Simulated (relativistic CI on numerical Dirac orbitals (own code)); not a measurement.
Inner-shell lines of Bh93+

Calculated at this level of theory: Dirac-Coulomb-Breit CI, orbitals from a KLI potential per configuration, model QED, valence Slater integrals scaled by 0.85 (own radial code, finite nucleus).

Configurations in the expansion (outside the closed core 1s2 2s2): 2p⁶3s²3p², 2p⁵3s²3p²3d, 2p⁵3s²3p²4s, 2p⁵3s²3p²4d, 2p⁵3s3p³4s, 2p⁶3s3p³. Levels of other configurations are missing.

The table holds the strongest lines. The upper levels have an inner-shell vacancy. Auger decay, open to those above the ionisation limit, is not computed, and radiative decays to configurations outside the model are missing too. Absolute energies can be off by a few tenths of a per cent, and at this charge the scaling can make term splittings too narrow, so close lines can change order. LS names give the leading component, which can be well under half, for lower levels too. Brackets number the levels in order of energy.

```
   λ (Å)                   Upper              Lower   A (s⁻¹)  gA (s⁻¹)
0.616831   2p⁵3s²3p²3d ³D°3 [67]  2p⁶3s²3p² ¹D2 [3]  3.21e+15  2.24e+16
0.616624   2p⁵3s²3p²3d ³P°2 [66]  2p⁶3s²3p² ³P1 [2]  5.75e+15  2.87e+16
0.616549  2p⁵3s²3p²3d ³D°3 [104]  2p⁶3s²3p² ³P2 [6]  4.64e+15  3.25e+16
0.616504   2p⁵3s²3p²3d ³D°1 [23]  2p⁶3s²3p² ³P0 [1]  1.23e+16  3.70e+16
0.615983   2p⁵3s²3p²3d ¹F°3 [72]  2p⁶3s²3p² ¹D2 [3]  7.59e+15  5.31e+16
0.615886   2p⁵3s²3p²3d ³P°2 [70]  2p⁶3s²3p² ³P1 [2]  4.07e+15  2.03e+16
0.615839   2p⁵3s²3p²3d ³D°1 [71]  2p⁶3s²3p² ³P1 [2]  1.02e+16  3.05e+16
0.615832   2p⁵3s²3p²3d ¹D°2 [74]  2p⁶3s²3p² ¹D2 [3]  1.02e+16  5.08e+16
0.615805   2p⁵3s²3p²3d ¹P°1 [75]  2p⁶3s²3p² ¹D2 [3]  1.03e+16  3.08e+16
0.615687  2p⁵3s²3p²3d ³D°3 [110]  2p⁶3s²3p² ³P2 [6]  3.66e+15  2.56e+16
0.615546  2p⁵3s²3p²3d ¹P°1 [116]  2p⁶3s²3p² ¹S0 [7]  1.15e+16  3.45e+16
0.615321  2p⁵3s²3p²3d ³P°2 [112]  2p⁶3s²3p² ³P2 [6]  1.06e+16  5.32e+16
0.615179  2p⁵3s²3p²3d ³P°1 [113]  2p⁶3s²3p² ³P2 [6]  1.08e+16  3.25e+16
0.614268  2p⁵3s²3p²3d ³D°3 [118]  2p⁶3s²3p² ³P2 [6]  2.85e+15  1.99e+16
0.472674  2p⁵3s²3p²4d ³D°1 [127]  2p⁶3s²3p² ³P0 [1]  4.13e+15  1.24e+16
 0.47227  2p⁵3s²3p²4d ³D°2 [196]  2p⁶3s²3p² ³P1 [2]  2.49e+15  1.25e+16
0.472075  2p⁵3s²3p²4d ¹F°3 [210]  2p⁶3s²3p² ¹D2 [3]  2.07e+15  1.45e+16
0.471815  2p⁵3s²3p²4d ³D°3 [317]  2p⁶3s²3p² ³P2 [6]  2.28e+15  1.60e+16
0.471731  2p⁵3s²3p²4d ³P°2 [319]  2p⁶3s²3p² ³P2 [6]  3.30e+15  1.65e+16
0.441442  2p⁵3s²3p²3d ³D°2 [267]  2p⁶3s²3p² ¹D2 [3]  3.31e+15  1.66e+16
 0.44136  2p⁵3s²3p²3d ³G°3 [269]  2p⁶3s²3p² ¹D2 [3]  6.57e+15  4.60e+16
0.441359  2p⁵3s²3p²3d ³D°1 [266]  2p⁶3s²3p² ³P1 [2]  7.08e+15  2.12e+16
0.441358  2p⁵3s²3p²3d ³D°1 [157]  2p⁶3s²3p² ³P0 [1]  8.74e+15  2.62e+16
0.441268  2p⁵3s²3p²3d ³D°2 [267]  2p⁶3s²3p² ³P1 [2]  3.88e+15  1.94e+16
0.440944  2p⁵3s²3p²3d ³P°2 [270]  2p⁶3s²3p² ¹D2 [3]  4.26e+15  2.13e+16
0.440882  2p⁵3s²3p²3d ³P°1 [271]  2p⁶3s²3p² ¹D2 [3]  8.29e+15  2.49e+16
0.440771  2p⁵3s²3p²3d ³P°2 [270]  2p⁶3s²3p² ³P1 [2]  4.39e+15  2.20e+16
0.440724  2p⁵3s²3p²3d ³P°1 [351]  2p⁶3s²3p² ³P2 [6]  8.07e+15  2.42e+16
0.440704  2p⁵3s²3p²3d ³D°2 [352]  2p⁶3s²3p² ³P2 [6]  7.37e+15  3.68e+16
0.440641  2p⁵3s²3p²3d ³D°3 [353]  2p⁶3s²3p² ³P2 [6]  8.69e+15  6.09e+16
 0.44063  2p⁵3s²3p²3d ³D°1 [355]  2p⁶3s²3p² ¹S0 [7]  8.23e+15  2.47e+16
0.440111  2p⁵3s²3p²3d ³F°3 [273]  2p⁶3s²3p² ¹D2 [3]  2.10e+15  1.47e+16
0.359208  2p⁵3s²3p²4d ³G°3 [397]  2p⁶3s²3p² ¹D2 [3]  1.89e+15  1.33e+16
 0.35866  2p⁵3s²3p²4d ³D°2 [454]  2p⁶3s²3p² ³P2 [6]  3.09e+15  1.55e+16
0.358648  2p⁵3s²3p²4d ³D°3 [455]  2p⁶3s²3p² ³P2 [6]  3.27e+15  2.29e+16
```

Cost: the run behind this took 2.3 s of wall time on one thread (processor not recorded).
